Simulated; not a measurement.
Values are calculated unless marked as measured or tabulated.
Ionisation ladder of barium, from Ba XLV to Ba XLIX. Each ion is in the ground configuration listed by NIST, and IE = E(next ion) - E(this ion). Code: a radial shooting solver on a logarithmic mesh with Libxc functionals. Model: scalar-relativistic Kohn-Sham, BLYP, spin-polarised, spherical densities, finite nucleus; open shells are filled with parallel spins first (spin-orbit coupling, left out, can overturn this in heavy ions); Fermi nuclear charge, rms radius 4.8378 fm.

species	configuration	E (hartree)	IE, Delta-SCF (eV)	IE, NIST (eV)	kind	error (eV)
Ba XLV	[Ne] 3s2	-6284.3060	3556.8	3546	theory	+10.8
Ba XLVI	[Ne] 3s1	-6153.5951	3651.4	3640	theory	+11.4
Ba XLVII	[Ne]	-6019.4074	8458.8	8326	theory	+132.8
Ba XLVIII	[He] 2s2 2p5	-5708.5521	8695.6	8565	theory	+130.6
Ba XLIX	[He] 2s2 2p4	-5388.9955	8928.7	8831	theory	+97.7

Reference values: NIST Atomic Spectra Database (exp. = measured, semi-emp. = semi-empirical, theory = theoretical value adopted there). The ionisation energy per charge of the ion left behind rises most, in proportion, at Ba XLVII ([Ne]), from 79.379 to 179.97 eV. Open shells are spherical and high-spin; term and fine-structure splittings are not resolved. Spin-orbit splitting is averaged out at the scalar-relativistic level.

Timing: 6 timed runs behind this took 0.07 to 3.5 s of wall time each (median 0.08 s), on one thread (processor not recorded).
